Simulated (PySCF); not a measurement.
C3H4Si (charge 0, multiplicity 1)

The numbers are results of PySCF 2.14.0 with B3LYP-D3(BJ)/def2-TZVP, not measurements. In this run the bonds changed from the drawn structure C=C1C=[SiH]1.

The HOMO comes out as -5.96 eV. The dipole moment comes out as 1.28 D and the LUMO comes out as -1.42 eV. The HOMO–LUMO gap is 4.54 eV and the total energy is -406.1860 Ha. The cost is around 26 core-seconds (rough).

```xyz
8

C     -1.1265    -0.1732    -0.1045
C     -0.1135     0.0947     0.8158
C      1.0530     0.5815     0.7960
Si     0.6027     0.3232    -1.1721
H     -1.9146     0.5654    -0.1978
H     -1.4470    -1.2004    -0.2449
H      1.8611     0.9261     1.4088
H      1.0849    -1.1172    -1.3014
```
